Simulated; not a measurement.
Species: Rg0.5+. Configuration: [Rn] 5f14 7s(up 0.5, down 0.5) 6d(up 4.75, down 4.75) (fractional occupations, a model configuration). Calculated with a radial shooting solver on a logarithmic mesh with Libxc functionals: scalar-relativistic Kohn-Sham, BLYP, spin-polarised, spherical densities, point nucleus.

Radial electron density D(r) = 4 pi r^2 rho(r):

r (bohr)   D(r) (e/bohr)
0.0009797          66.20
0.001338           87.62
0.001829           112.4
0.002498           138.4
0.003413           161.0
0.004625           173.9
0.006319           172.8
0.008633           158.6
0.01179            145.8
0.01611            157.4
0.02201            199.0
0.03007            231.8
0.04075            212.7
0.05568            183.1
0.07606            214.7
0.1039             221.8
0.142              162.0
0.1939             173.4
0.2649             151.4
0.3591             78.96
0.4906             74.19
0.6702             55.93
0.9156             30.25
1.251              17.60
1.709              8.948
2.334              3.664
3.164              1.107
4.322             0.1874
5.905            0.01407
8.067          0.0003502

D(r) has 5 maxima, at r = 0.00530, 0.0313, 0.0914, 0.215, 0.498 bohr, and minima at 0.0124, 0.0561, 0.156, 0.411 bohr, inside which lie 1.78, 10.54, 30.23, 62.74 electrons.

Run time: the calculation behind this took 0.36 s (wall time) on one thread (processor not recorded).
